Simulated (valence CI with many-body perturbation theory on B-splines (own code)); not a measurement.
# E1 transitions of Hs44+

Method: configuration interaction combined with many-body perturbation theory (CI+MBPT): four valence electrons over a frozen Dirac-Fock core [Kr] 4d10 4f14, radial functions for each j: 11 s, 11 p, 10 d, 8 f, 5 g, 2 h, with the one-electron correlation potential Σ1 (screened to all orders), the two-electron term Σ2, the three-electron term Σ3, Breit, model QED; selected single and double excitations, second order for the rest, scaled by the run's own slope (own B-spline code, finite nucleus).

No measured spectrum was set against this ion. As an estimate, large intervals hold to a few tenths of a per cent, small ones and those within an open d or f shell to about a per cent. The list stops below the first excitations out of the core. The start configuration was taken from a lighter ion of the sequence.

Lines 1 to 5 of 5 in falling wavelength, among levels below 341.13 eV, chosen from the strongest by gf and those to the six lowest levels. Wavelengths and rates use the calculated energies. Electric multipoles are in the length gauge, E1 and E2 with the static RPA response of the core. Weak lines are less certain than strong ones. Lines between different terms over intervals too small for the method are left out, as are lines whose strength nearly cancels.

Levels are named by their leading jj configuration (3d3/2^4 stands for four electrons in 3d with j = 3/2), which in mixed levels can hold well under half, so a name can repeat and another be missing.

```csv
λ vac (Å),Upper,Lower,A (s⁻¹),log gf,Branch %
124.6,(5s 5p1/2^2 5p3/2) J=2,(5s^2 5p1/2 5p3/2) J=2,2.09e+10,-0.61,48.2
120.6,(5s 5p1/2^2 5p3/2) J=2,(5s^2 5p1/2 5p3/2) J=1,2.25e+10,-0.61,51.8
112.0,(5s 5p1/2^2 5p3/2) J=1,(5s^2 5p1/2 5p3/2) J=2,6.13e+10,-0.46,3.1
108.7,(5s 5p1/2^2 5p3/2) J=1,(5s^2 5p1/2 5p3/2) J=1,1.68e+10,-1.05,0.9
38.64,(5s 5p1/2^2 5p3/2) J=1,(5s^2 5p1/2^2) J=0,1.88e+12,0.10,96.0
```

Time and hardware: the run behind this needed 80 s of wall time on one thread of Intel Xeon Platinum 8488C (Sapphire Rapids). The host was shared with other jobs, which can slow a run.
